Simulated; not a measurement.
Reaction (ligand exchange at the Si–N bond): `CN([SiH2]O)[SiH2]F` + `O[SiH](O)S` → `O[SiH2]S[SiH](O)O` + `CN[SiH2]F`

Computed with an electronic-structure code on PBE0-D4/def2-TZVP structures; ΔE is electronic, products minus reactants. CBS: MP2 limit from def2 TZ/QZ plus the TZ coupled-cluster correction, frozen cores. Each species was taken in one conformer, which may not be the lowest.

`CN([SiH2]O)[SiH2]F`:

```xyz
14

C     0.341    0.408   -1.497
N     0.280    0.102   -0.063
Si   -0.994    0.850    0.834
O    -2.498    0.404    0.341
Si    1.344   -1.078    0.560
F     0.879   -2.568    0.185
H     0.126    1.466   -1.672
H    -0.377   -0.183   -2.073
H     1.341    0.206   -1.891
H    -0.970    2.309    0.587
H    -0.758    0.498    2.256
H    -2.756   -0.511    0.464
H     2.676   -0.911   -0.066
H     1.364   -0.993    2.035
```

`O[SiH](O)S`:

Z-matrix (Å, degrees):
```
Si
O 1 1.629
S 1 2.137 2 115.3
O 1 1.641 2 106.1 3 -122.0
H 1 1.476 2 107.0 3 115.4
H 2 0.959 1 117.6 3 88.8
H 3 1.345 1 94.4 2 -64.7
H 4 0.959 1 116.5 2 161.4
```

`O[SiH2]S[SiH](O)O`:

```xyz
12

O     1.952    0.383    1.153
Si    0.882   -0.777    1.582
S    -0.164   -1.572   -0.123
Si   -0.975    0.286   -0.768
O     0.201    1.405   -1.039
O    -1.782    0.036   -2.166
H     1.612    1.048    0.542
H    -0.131   -0.252    2.532
H     1.635   -1.904    2.169
H    -1.805    0.898    0.288
H     0.723    1.284   -1.837
H    -2.145   -0.835   -2.334
```

`CN[SiH2]F`:

```xyz
10

C    -0.707    0.882    0.840
N     0.436    0.443    0.065
Si    0.498   -0.953   -0.891
F     0.663   -2.323   -0.070
H    -0.637    0.605    1.898
H    -0.834    1.967    0.777
H    -1.615    0.425    0.440
H     1.300    0.893    0.322
H     1.685   -0.852   -1.768
H    -0.789   -1.086   -1.611
```

| species | MP2/def2-TZVPP energy (Eh) |
| --- | --- |
| `CN([SiH2]O)[SiH2]F` | -850.58000 |
| `O[SiH](O)S` | -839.53618 |
| `O[SiH2]S[SiH](O)O` | -1204.98551 |
| `CN[SiH2]F` | -485.13413 |

**Question.** Work out ΔE.

**Answer.** ΔE = (-1204.98551) + (-485.13413) − (-850.58000) − (-839.53618) = -0.00346 Eh = -2.2 kcal/mol. CCSD(T)/CBS gives -2.3 kcal/mol.

Largest T1 diagnostic among the species: 0.012.

In def2-TZVPP, CCSD(T) changes the Hartree–Fock value by −0.8 kcal/mol (the triples alone add −0.4 kcal/mol) and MP2 changes it by −1.6 kcal/mol.

Wall-clock times of runs on species here (8 to 14 atoms): PBE0-D4/def2-TZVPP single point (4 runs), 3 to 6.5 s each on 2 threads, plus one NVIDIA H100 GPU for 2 of the runs; CCSD(T)/def2-TZVPP single point (4 runs), 12 to 77 s each on 2 threads, plus one NVIDIA H100 GPU for 3 of the runs; PBE0-D4/def2-TZVP relaxation (4 runs), 42 to 58 s each on 2 threads, plus one NVIDIA H100 GPU for 2 of the runs; PBE0-D4/def2-TZVP vibrational analysis (3 runs), 1.8 to 3.2 min each on 2 threads, plus one NVIDIA H100 GPU for one of the runs. They ran on AMD EPYC 7R13 or Arm Neoverse V1 (where recorded). Some hosts and some GPUs were shared, so the times are rough. The program was a development build.
